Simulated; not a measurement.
Harmonic frequencies (cm⁻¹) at PBE0-D4/def2-TZVP from the program: 43, 84, 249, 489, 570, 645, 656, 664, 869, 1512, 2027, 2405.

Each molecule was computed in one conformer, which needn't be the lowest.

Task: Which molecule is it?
A. `C[S][AlH][Cl]`
B. `C#[C][AlH][F]`
C. `[NH2][Al]([NH2])[OH]`
D. `O=C=[N][AlH][F]`

Result: D.

Wall-clock times of runs on species here: PBE0-D4/def2-TZVP vibrational analysis (4 runs), 58 s to 2.7 min each. They ran on 2 threads of AMD EPYC 7R13 (where recorded). Some shared hosts; development build.
